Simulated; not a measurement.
One start relaxed at several levels (unnamed code in def2-TZVP with def2 ECPs; correlated levels with the program's default frozen cores; r2SCANh unrestricted, CAM-B3LYP unrestricted, MP2 restricted, CCSD(T) restricted): [YF2]+, multiplicity 1.

```xyz
3

Y      0.8903     0.5249     0.2286
F     -0.7787     0.7758    -1.1500
F     -0.1116    -1.3007     0.9215
```
Charge +1, spin multiplicity 1.

MP2 started from a stationary point reached with r2SCANh/def2-TZVP with def2 ECPs; CCSD(T) started from a stationary point reached with r2SCANh/def2-TZVP with def2 ECPs. Bonds are judged by distance (1.2 times the sum of covalent radii, 1.32 for bridging hydrogen, 1.5 where pieces are held stiffly; atoms across a flat four-ring of two O, N, S or halogen bridges, and doubly bridged s-block atoms, are not joined).

| level | first stationary point | lowering from it (kcal/mol) | final structure | point group | F–Y bonds (Å) | lowest mode (cm⁻¹) | rough cost (core-s, shared machine) |
|---|---|---|---|---|---|---|---|
| r2SCANh | minimum | 0.0 | same bonds, bent, 111° | C2v | 1.908 | 151 | 40 |
| CAM-B3LYP | minimum | 0.0 | same bonds, bent, 113° | C2v | 1.915 | 146 | 20 |
| MP2 | minimum | 0.0 | same bonds, bent, 114° | C2v | 1.925 | 141 | 20 (from a pre-relaxed start) |
| CCSD(T) | minimum | 0.0 | same bonds, bent, 114° | C2v | [?] | [?] | 400 (from a pre-relaxed start) |

### Question
Estimate the withheld CCSD(T) entries.

### Answer

- CCSD(T), F–Y bonds (Å): 1.928
- CCSD(T), lowest mode (cm⁻¹): 140

Spin–orbit coupling is left out, which matters for heavy atoms.
r2SCANh, CAM-B3LYP, CCSD(T): No other multiplicity that converged ends lower.
r2SCANh, CAM-B3LYP: At the end point <S²> = 0.00.
CCSD(T): Frozen orbitals beyond the core potentials: 2.
